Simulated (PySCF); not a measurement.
Structure elucidation problem

An unknown has the formula C$_{3}$H$_{12}$OSi$_{3}$. Its calculated NMR data are:

$^{1}$H NMR (600 MHz, computed): δ 3.60 (s, 6H), 2.40 (s, 3H), 0.38 (s, 3H).

$^{13}$C{$^{1}$H} NMR (computed): δ 243.6 (C), 41.9 (CH3), -5.1 (CH3).

No solvent, rapidly exchanging positions averaged, one conformer, relativity neglected. σ from GIAO-PBE0/pcSseg-1; GFN2-xTB structure; PySCF.

Chemical shifts δ = σref − σ; $^{1}$H and $^{13}$C vs TMS, all at this level.

Question: Deduce the structure.

Answer: 
Rings plus π bonds: 1 (no ring in the answer). 3 carbon signals for 3 carbons: no two carbons are equivalent. Carbon types of the structure: 1 × C, 2 × CH3, leaving 6 H on heteroatoms. δC 243.6: carbonyl carbon. δC 41.9: methyl carbon α to a carbonyl; α to the electron-withdrawing carbonyl group. δC -5.1: methyl carbon bonded to Si; an electropositive neighbour leaves it electron-rich and shielded. δH 3.60: hydrogen on a silicon bonded to Si. δH 2.40: hydrogen on a methyl carbon α to a carbonyl; α to C=O. δH 0.38: hydrogen on a methyl carbon bonded to Si; an electropositive neighbour shields it, as in TMS itself.

These data were computed for SMILES CC(=O)[Si](C)([SiH3])[SiH3].

The data come from this structure; uniqueness wasn't tested.

Shifts are as computed. Against solution values, carbons near 30 ppm lie about +3 ppm off and those near 130 ppm about +5 ppm. Of 1309 compounds with measured shifts, 239 miss one by over three times the rms of a fit or turn the order of signals round; such compounds aren't used in these exercises. Multiplicities follow the n + 1 count of equivalent neighbours, as no J values were calculated; m marks all less simple cases, F and P coupling included.

Cost: the PBE0/pcSseg-1 NMR shielding run behind this (19 atoms in its input) took 44 s of wall time on one thread of Arm Neoverse V1, with a peak memory of 0.89 GiB. The host was shared with other jobs.
